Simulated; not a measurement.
Reaction (ligand exchange at the Si–C bond): `S[SiH2]C1=CC1` + silanol → `[SiH3]O[SiH2]S` + `C1=CC1`

Gas-phase electronic energies from the program, PBE0-D4/def2-TZVP geometries. CCSD(T)/CBS adds triple-zeta CCSD(T) − MP2 to the extrapolated MP2 energy (def2 sets, frozen cores). This one scheme is used for every species. One conformer a species, not always the lowest.

```tsv
species	CCSD(T)/CBS(def2) energy (Eh)
`S[SiH2]C1=CC1`	-804.56150
`O[SiH3]`	-366.69042
`[SiH3]O[SiH2]S`	-1054.82682
`C1=CC1`	-116.45901
```

**Question.** Work out ΔE.

**Answer.** ΔE = (-1054.82682) + (-116.45901) − (-804.56150) − (-366.69042) = -0.03391 Eh = -89.0 kJ/mol.

Largest T1 diagnostic among the species: 0.011.

From PBE to PBE0 (25 % exact exchange), in def2-TZVPP and without D4, ΔE moves by −5.6 kJ/mol. In def2-TZVPP, CCSD(T) changes the Hartree–Fock value by +16.1 kJ/mol (the triples alone add +3.2 kJ/mol) and MP2 changes it by +18.5 kJ/mol.

Wall-clock times of runs on species here: PBE0-D4/def2-TZVP vibrational analysis (3 runs), 9.5 s to 2.7 min each. They ran on 2 to 4 threads of AMD EPYC 9R45 or Intel Xeon Platinum 8559C (where recorded). Some shared hosts; development build.
